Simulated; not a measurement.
Reactions of CH$_{4}$F$_{2}$OSi (`C[Si](O)(F)F`).

Calculated with an electronic-structure code (gas phase, PBE0-D4/def2-TZVP geometries, no zero-point term in ΔE). CCSD(T)/CBS adds triple-zeta CCSD(T) − MP2 to the extrapolated MP2 energy (def2 sets, frozen cores). This one scheme is used for every species, atoms too. Open shells (•) are unrestricted, without spin–orbit coupling. def2 core potentials past Kr. Bonds to Sn are less sure, by a few kJ/mol each and by 10 to 20 or more in all where they break to atoms, as the def2 sets lack core-valence functions. One conformer a species, not always the lowest.

| reaction | CCSD/CBS(def2) (kJ/mol) | HF/CBS(def2) (kJ/mol) |
| --- | --- | --- |
| `C[Si](O)(F)F` + H• → `[CH2][Si](O)(F)F`• + H₂ | -4 | -8 |
| `C[Si](O)(F)F` + `BSC(O)O` → `BSC(O)OC` + `O[SiH](F)F` | 98 | 88 |
| `C[Si](O)(F)F` + `BC(O)[SiH3]` → `C[SiH](O)F` + `OC([SiH3])BF` | 29 | 23 |
| `C[Si](O)(F)F` + NH₃ → `C[Si](N)(O)F` + H–F | 93 | 109 |
| `C[Si](O)(F)F` + `[SiH3]`• → `[CH2][Si](O)(F)F`• + SiH₄ | 50 | 24 |
| `C[Si](O)(F)F` + `CC(O)CO` → `O[Si](O)(F)F` + `CC(C)CO` | -126 | -130 |
| `C[Si](O)(F)F` + `[CH3]`• → `[CH2][Si](O)(F)F`• + CH₄ | -12 | -14 |
| `C[Si](O)(F)F` + `[NH2][Sn][SH]` → `C[S][Sn][NH2]` + `O[SiH](F)F` | 80 | 83 |

Q: Give the CCSD(T)/CBS values in the same order. (An estimate is asked.)

A: The calculation gave: 1, 97, 29, 92, 54, -125, -11, 77 kJ/mol.

Largest T1 diagnostic: 0.016, for `[NH2][Sn][SH]`.

Wall-clock times of runs on species here (2 to 15 atoms): PBE0-D4/def2-TZVP relaxation (21 runs), 0.15 s to 2.5 min each on 2 to 4 threads, plus one NVIDIA H100 GPU for one of the runs; PBE0-D4/def2-TZVP vibrational analysis (17 runs), 0.15 s to 3.1 min each on 2 to 4 threads. They ran on various AMD EPYC, Arm Neoverse and Intel Xeon processors (where recorded). Some hosts and some GPUs were shared, and the program was a development build.
